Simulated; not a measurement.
Relaxations of different proposals for one formula. Neopentasilane, drawn as [SiH3][Si]([SiH3])([SiH3])[SiH3]. Multiplicity 1 throughout.

Start A:

```xyz
17

Si    -0.3863    -0.8797    -2.1345
Si    -0.0029     0.0001     0.0033
Si    -0.0267     2.3417    -0.0878
Si    -1.6771    -0.7257     1.4679
Si     2.0904    -0.7358     0.7579
H     -1.6769    -0.4666    -2.6900
H     -0.3822    -2.3440    -2.1464
H      0.6266    -0.4549    -3.1033
H     -1.0671     2.9207     0.7656
H     -0.2753     2.8431    -1.4406
H      1.2394     2.9355     0.3463
H     -1.7212    -2.1853     1.5833
H     -1.5030    -0.2114     2.8273
H     -3.0129    -0.3062     1.0372
H      2.1772    -2.1954     0.8411
H      3.1810    -0.3073    -0.1204
H      2.4175    -0.2294     2.0930
```
Charge 0, spin multiplicity 1.

The numbers are results of PBE0/def2-TZVP, restricted, not measurements.

|  | start | first stationary point | final structure | point group; torsions Si1-Si2-Si3-H9, Si1-Si2-Si4-H12 (°) | ΔE (kcal/mol) |
|---|---|---|---|---|---|
| A | torsions set: Si1-Si2-Si3-H9 = 120 deg, Si1-Si2-Si4-H12 = 60 deg | first-order saddle (one SiH3 eclipsed; mode on H; against the end: another conformation, H–Si–Si–Si torsions 0/60° against 60°) | same bonds | Td; -180, 60 | 0.0 |
| B | torsions set: Si1-Si2-Si3-H9 = 60 deg, Si1-Si2-Si4-H12 = -60 deg | minimum | same bonds | Td; 60, -60 | 0.0 |
| C | reference geometry (rough xTB geometry) | minimum | same bonds | Td; -180, -61 | 0.0 |
| D | torsions set: Si1-Si2-Si3-H9 = 120 deg, Si1-Si2-Si4-H12 = -60 deg | first-order saddle (one SiH3 eclipsed; mode on H; against the end: another conformation, H–Si–Si–Si torsions 0/60° against 60°) | same bonds | Td; -180, -60 | 0.0 |
| E | torsions set: Si1-Si2-Si3-H9 = 120 deg, Si1-Si2-Si4-H12 = 180 deg | first-order saddle (one SiH3 eclipsed; mode on H; against the end: another conformation, H–Si–Si–Si torsions 1/60° against 59°) | same bonds | Td; 180, 179 | 0.0 |

A symmetric start tends to keep its symmetry and may stop on a saddle point; such points were followed down their imaginary modes. ΔE is the electronic energy of the final structure above the lowest one found. Bonds are judged by distance (1.2 times the sum of covalent radii, 1.32 for bridging hydrogen, 1.5 where pieces are held stiffly; atoms across a flat four-ring of two O, N, S or halogen bridges, and doubly bridged s-block atoms, are not joined). An optimiser finds the nearest stationary point, so a lower structure may exist.
